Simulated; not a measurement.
**Nudged elastic band run: CH₇BOS**

The input (input.yaml):

```yaml
crystal:
  periodic: [false, false, false]
  atoms:
    - { symbol: B, position_ang: [-0.061887, -0.636988, -0.108271] }
    - { symbol: O, position_ang: [-0.555375, -0.009891, 0.998777] }
    - { symbol: H, position_ang: [-1.392761, -0.387654, 1.294657] }
    - { symbol: C, position_ang: [1.288474, -0.146844, -0.722234] }
    - { symbol: H, position_ang: [1.996105, -0.983062, -0.805311] }
    - { symbol: H, position_ang: [1.127551, 0.202433, -1.752443] }
    - { symbol: H, position_ang: [1.763307, 0.658915, -0.151936] }
    - { symbol: H, position_ang: [-0.696069, -1.549677, -0.579955] }
    - { symbol: S, position_ang: [0.99534, 2.742802, 2.383393] }
    - { symbol: H, position_ang: [0.531908, 3.50282, 1.373051] }
    - { symbol: H, position_ang: [0.370307, 1.635343, 1.930174] }
basis:
  gaussian: { orbitals: "6-31G*" }
hamiltonian:
  xc: pbe0
  dispersion: d4
neb:
  order_check: false
  images: 5
  f_tol: 0.05
  max_iterations: 60
  final_atoms:
    - { symbol: B, position_ang: [0.00207544, 0.51830258, 0.09304005] }
    - { symbol: O, position_ang: [-0.00647248, -0.30522827, 1.6601917] }
    - { symbol: H, position_ang: [-0.81370372, -0.8428587, 1.68641492] }
    - { symbol: C, position_ang: [1.38292478, 0.10869709, -0.56431868] }
    - { symbol: H, position_ang: [1.47951916, -0.97865925, -0.67444903] }
    - { symbol: H, position_ang: [1.45384555, 0.54132562, -1.56978634] }
    - { symbol: H, position_ang: [2.25247184, 0.46275183, 0.00490348] }
    - { symbol: H, position_ang: [-1.02206444, 0.08766362, -0.38028077] }
    - { symbol: S, position_ang: [-0.24456915, 2.31820972, 0.60698642] }
    - { symbol: H, position_ang: [1.05156416, 2.6642188, 0.74394393] }
    - { symbol: H, position_ang: [-0.16869113, 0.45377396, 2.25325632] }
  initial_path:
    images:
      - { positions_ang: [[-0.061887, -0.636988, -0.108271], [-0.555375, -0.009891, 0.998777], [-1.392761, -0.387654, 1.294657], [1.288474, -0.146844, -0.722234], [1.996105, -0.983062, -0.805311], [1.127551, 0.202433, -1.752443], [1.763307, 0.658915, -0.151936], [-0.696069, -1.549677, -0.579955], [0.99534, 2.742802, 2.383393], [0.531908, 3.50282, 1.373051], [0.370307, 1.635343, 1.930174]] }
      - { positions_ang: [[-0.02594453, -0.44287282, -0.06722003], [-0.40103293, 0.03528542, 1.25256936], [-1.26675546, -0.31165275, 1.54859824], [1.35538437, -0.12302371, -0.70661181], [1.95366952, -1.02801744, -0.77328555], [1.22224498, 0.24272185, -1.73774351], [1.90552128, 0.62393427, -0.13064373], [-0.77536118, -1.08682105, -0.60389806], [0.66835712, 2.52302737, 1.75157841], [0.50873322, 3.09469212, 1.51531988], [0.22208361, 1.50092374, 1.8112388]] }
      - { positions_ang: [[0.00999793, -0.24875764, -0.02616907], [-0.24669087, 0.08046183, 1.50636172], [-1.14074992, -0.2356515, 1.80253949], [1.42229475, -0.09920342, -0.69098962], [1.91123405, -1.07297288, -0.74126011], [1.31693896, 0.2830107, -1.72304401], [2.04773556, 0.58895354, -0.10935147], [-0.85465335, -0.6239651, -0.62784112], [0.34137424, 2.30325274, 1.11976381], [0.48555843, 2.68656424, 1.65758877], [0.07386022, 1.36650448, 1.69230361]] }
      - { positions_ang: [[0.0459404, -0.05464246, 0.0148819], [-0.0923488, 0.12563825, 1.76015407], [-1.01474438, -0.15965025, 2.05648073], [1.48920512, -0.07538313, -0.67536742], [1.86879857, -1.11792832, -0.70923466], [1.41163294, 0.32329955, -1.70834452], [2.18994984, 0.55397282, -0.0880592], [-0.93394553, -0.16110915, -0.65178418], [0.01439136, 2.08347811, 0.48794922], [0.46238365, 2.27843636, 1.79985765], [-0.07436317, 1.23208521, 1.57336841]] }
      - { positions_ang: [[0.03131875, 0.13633922, 0.04093461], [-0.06372336, -0.01798392, 1.72683328], [-0.94773083, -0.3873864, 1.93312546], [1.45377834, -0.01402306, -0.63835118], [1.73903877, -1.07150529, -0.69763945], [1.42570381, 0.39597491, -1.66215846], [2.2107905, 0.52356582, -0.05707164], [-0.9633185, -0.07818489, -0.56128304], [-0.07192881, 2.16172198, 0.52762829], [0.65877715, 2.40703051, 1.44788641], [-0.10580583, 0.97264813, 1.79999771]] }
      - { positions_ang: [[0.01669709, 0.3273209, 0.06698733], [-0.03509792, -0.1616061, 1.69351249], [-0.88071727, -0.61512255, 1.80977019], [1.41835156, 0.04733701, -0.60133493], [1.60927896, -1.02508227, -0.68604424], [1.43977468, 0.46865026, -1.6159724], [2.23163117, 0.49315883, -0.02608408], [-0.99269147, 0.00473937, -0.47078191], [-0.15824898, 2.23996585, 0.56730736], [0.85517065, 2.53562465, 1.09591517], [-0.13724848, 0.71321104, 2.02662702]] }
      - { positions_ang: [[0.00207544, 0.51830258, 0.09304005], [-0.00647248, -0.30522827, 1.6601917], [-0.81370372, -0.8428587, 1.68641492], [1.38292478, 0.10869709, -0.56431868], [1.47951916, -0.97865925, -0.67444903], [1.45384555, 0.54132562, -1.56978634], [2.25247184, 0.46275183, 0.00490348], [-1.02206444, 0.08766362, -0.38028077], [-0.24456915, 2.31820972, 0.60698642], [1.05156416, 2.6642188, 0.74394393], [-0.16869113, 0.45377396, 2.25325632]] }
```

Run as:

```bash
$ dft run input.yaml --threads 1 --pin off --max-ram 2048MiB --backend cpu --events-out ev --progress --plain --runs-dir out
```

Output, in part (warnings, iteration lines, the closing report on the highest movable image, with atoms numbered from 0):

```
NEB end point (image 0): max|allowed force component| = 3.091e-2 eV/Å (the criterion of neb.relax_end_points is 1.000e-2)
NEB end point (image 6): max|allowed force component| = 1.056e-2 eV/Å (the criterion of neb.relax_end_points is 1.000e-2)
NEB iter   1: max|band force component| = 1.554e2 eV/Å  barrier→ = 33.7506 eV  barrier← = 33.3999 eV  Δτ_max = 0.2000 Å  (178 SCF iters)
NEB iter   2: max|band force component| = 1.096e2 eV/Å  barrier→ = 22.1418 eV  barrier← = 21.7911 eV  Δτ_max = 0.1974 Å  (141 SCF iters)
NEB iter   3: max|band force component| = 4.780e1 eV/Å  barrier→ = 9.0176 eV  barrier← = 8.6668 eV  Δτ_max = 0.1981 Å  (138 SCF iters)
NEB iter   4: max|band force component| = 2.200e1 eV/Å  barrier→ = 3.8203 eV  barrier← = 3.4696 eV  Δτ_max = 0.1983 Å  (143 SCF iters)
NEB iter   5: max|band force component| = 9.201e0 eV/Å  barrier→ = 1.8489 eV  barrier← = 1.4981 eV  Δτ_max = 0.1977 Å  (138 SCF iters)
NEB iter   6: max|band force component| = 4.147e0 eV/Å  barrier→ = 2.2068 eV  barrier← = 1.8561 eV  Δτ_max = 0.1956 Å  (137 SCF iters)
NEB iter   7: max|band force component| = 3.369e0 eV/Å  barrier→ = 2.5036 eV  barrier← = 2.1529 eV  Δτ_max = 0.2000 Å  (138 SCF iters)
NEB iter   8: max|band force component| = 4.164e0 eV/Å  barrier→ = 2.5012 eV  barrier← = 2.1505 eV  Δτ_max = 0.1014 Å  (141 SCF iters)
NEB iter   9: max|band force component| = 2.857e0 eV/Å  barrier→ = 2.3630 eV  barrier← = 2.0123 eV  Δτ_max = 0.0505 Å  (141 SCF iters)
NEB iter  10: max|band force component| = 2.453e0 eV/Å  barrier→ = 2.1383 eV  barrier← = 1.7876 eV  Δτ_max = 0.0501 Å  (142 SCF iters)
NEB iter  11: max|band force component| = 1.904e0 eV/Å  barrier→ = 1.9950 eV  barrier← = 1.6443 eV  Δτ_max = 0.0505 Å  (141 SCF iters)
NEB iter  12: max|band force component| = 1.463e0 eV/Å  barrier→ = 1.8768 eV  barrier← = 1.5261 eV  Δτ_max = 0.0505 Å  (140 SCF iters)
NEB iter  13: max|band force component| = 9.999e-1 eV/Å  barrier→ = 1.7678 eV  barrier← = 1.4170 eV  Δτ_max = 0.0501 Å  (141 SCF iters)
NEB iter  14: max|band force component| = 1.365e0 eV/Å  barrier→ = 1.6096 eV  barrier← = 1.2589 eV  Δτ_max = 0.1008 Å  (139 SCF iters)
NEB iter  15: max|band force component| = 1.180e0 eV/Å  barrier→ = 1.3719 eV  barrier← = 1.0212 eV  Δτ_max = 0.2000 Å  (137 SCF iters)
NEB iter  16: max|band force component| = 2.640e0 eV/Å  barrier→ = 1.2420 eV  barrier← = 0.8913 eV  Δτ_max = 0.1003 Å  (140 SCF iters)
NEB iter  17: max|band force component| = 7.173e-1 eV/Å  barrier→ = 0.9626 eV  barrier← = 0.6119 eV  Δτ_max = 0.2000 Å  (134 SCF iters)
NEB iter  18: max|band force component| = 5.161e-1 eV/Å  barrier→ = 0.8544 eV  barrier← = 0.5037 eV  Δτ_max = 0.1916 Å  (135 SCF iters)
NEB iter  19: max|band force component| = 5.565e-1 eV/Å  barrier→ = 0.8088 eV  barrier← = 0.4581 eV  CI = image 5  Δτ_max = 0.1981 Å  (134 SCF iters)
NEB iter  20: max|band force component| = 7.873e-1 eV/Å  barrier→ = 0.7336 eV  barrier← = 0.3829 eV  CI = image 5  Δτ_max = 0.1958 Å  (131 SCF iters)
NEB iter  21: max|band force component| = 7.466e-1 eV/Å  barrier→ = 0.6750 eV  barrier← = 0.3243 eV  CI = image 5  Δτ_max = 0.1994 Å  (134 SCF iters)
NEB iter  22: max|band force component| = 7.977e-1 eV/Å  barrier→ = 0.6536 eV  barrier← = 0.3029 eV  CI = image 5  Δτ_max = 0.2000 Å  (136 SCF iters)
NEB iter  23: max|band force component| = 9.212e-1 eV/Å  barrier→ = 0.9412 eV  barrier← = 0.5904 eV  CI = image 5  Δτ_max = 0.1967 Å  (136 SCF iters)
NEB iter  24: max|band force component| = 1.248e0 eV/Å  barrier→ = 0.9755 eV  barrier← = 0.6247 eV  CI = image 5  Δτ_max = 0.1948 Å  (133 SCF iters)
NEB iter  25: max|band force component| = 9.995e-1 eV/Å  barrier→ = 1.0307 eV  barrier← = 0.6800 eV  CI = image 5  Δτ_max = 0.1986 Å  (137 SCF iters)
NEB iter  26: max|band force component| = 6.650e-1 eV/Å  barrier→ = 1.0214 eV  barrier← = 0.6707 eV  CI = image 5  Δτ_max = 0.1277 Å  (132 SCF iters)
NEB iter  27: max|band force component| = 3.352e-1 eV/Å  barrier→ = 1.0010 eV  barrier← = 0.6503 eV  CI = image 5  Δτ_max = 0.1156 Å  (139 SCF iters)
NEB iter  28: max|band force component| = 2.236e-1 eV/Å  barrier→ = 0.9992 eV  barrier← = 0.6485 eV  CI = image 5  Δτ_max = 0.1195 Å  (135 SCF iters)
NEB iter  29: max|band force component| = 1.943e-1 eV/Å  barrier→ = 0.9942 eV  barrier← = 0.6434 eV  CI = image 5  Δτ_max = 0.1141 Å  (139 SCF iters)
NEB iter  30: max|band force component| = 2.644e-1 eV/Å  barrier→ = 0.9900 eV  barrier← = 0.6393 eV  CI = image 5  Δτ_max = 0.0578 Å  (139 SCF iters)
NEB iter  31: max|band force component| = 1.541e-1 eV/Å  barrier→ = 0.9890 eV  barrier← = 0.6383 eV  CI = image 5  Δτ_max = 0.0579 Å  (140 SCF iters)
NEB iter  32: max|band force component| = 5.438e-2 eV/Å  barrier→ = 0.9887 eV  barrier← = 0.6380 eV  CI = image 5  Δτ_max = 0.1148 Å  (129 SCF iters)
NEB iter  33: max|band force component| = 3.522e-1 eV/Å  barrier→ = 0.9885 eV  barrier← = 0.6378 eV  CI = image 5  Δτ_max = 0.0579 Å  (130 SCF iters)
NEB iter  34: max|band force component| = 5.810e-2 eV/Å  barrier→ = 0.9885 eV  barrier← = 0.6378 eV  CI = image 5  Δτ_max = 0.0876 Å  (133 SCF iters)
NEB iter  35: max|band force component| = 5.912e-2 eV/Å  barrier→ = 0.9885 eV  barrier← = 0.6377 eV  CI = image 5  Δτ_max = 0.0444 Å  (130 SCF iters)
NEB iter  36: max|band force component| = 3.799e-2 eV/Å  barrier→ = 0.9884 eV  barrier← = 0.6377 eV  CI = image 5  Δτ_max = 0.0000 Å  (254 SCF iters)
Total energy: -14701.13454824 eV, -540.2567298608 hartree
Atom 0 at     0.006489     0.229608     0.160914 Å, force     0.004750     0.000543    -0.008622 eV/Å
Atom 1 at     0.029018    -0.265961     1.615589 Å, force    -0.004241    -0.002178     0.004504 eV/Å
Atom 2 at    -0.783440    -0.757552     1.803380 Å, force     0.001864    -0.003573    -0.001802 eV/Å
Atom 3 at     1.395763     0.062471    -0.570985 Å, force    -0.001547    -0.000468     0.004273 eV/Å
Atom 4 at     1.563934    -1.000648    -0.790950 Å, force     0.000829     0.000249    -0.000057 eV/Å
Atom 5 at     1.430712     0.598478    -1.525662 Å, force    -0.001748     0.000451    -0.000092 eV/Å
Atom 6 at     2.242892     0.397135     0.041739 Å, force    -0.001168    -0.000822    -0.001839 eV/Å
Atom 7 at    -1.022358    -0.046812    -0.402463 Å, force     0.000548     0.000753     0.002103 eV/Å
Atom 8 at    -0.292716     2.222117     0.793909 Å, force     0.000617    -0.002161     0.000899 eV/Å
Atom 9 at     1.005881     2.551373     0.936280 Å, force    -0.000131    -0.000007     0.000087 eV/Å
Atom 10 at    -0.209275     1.037986     1.798152 Å, force     0.000226     0.007214     0.000547 eV/Å
Dipole moment:    -0.048180    -0.083374     0.261595 e Å
```

The forces met the threshold. Beside the main top the profile has a ripple of under 15 meV (maxima at images 1, 5), which may be a very shallow well or noise. A vibrational analysis at the climbing image gives one clearly imaginary mode, 1160i cm⁻¹: a first-order saddle point. The orbitals stay closed-shell, which can raise the energy where a bond breaks towards radicals; this wasn't checked here.

Final band (atoms are numbered from 1 in the order of the input):

```
image  path coordinate (Å)  energy (kcal/mol)  S9–H11 (Å)  B1–S9 (Å)  O2–H11 (Å)
    0                 0.00                0.0        1.35       4.33        2.11
    1                 1.45                0.5        1.35       4.24        2.14
    2                 2.90                0.3        1.35       4.24        2.12
    3                 4.36                0.5        1.35       4.09        2.16
    4                 5.82                1.6        1.35       3.45        2.32
    5                 7.27               22.8        1.55       2.11        1.34
    6                 8.17                8.1        2.49       1.89        0.98
```

The run took 5.9 min on 1 thread of Intel(R) Xeon(R) 6975P-C (Granite Rapids), on a shared host, peak memory 0.17 GiB.
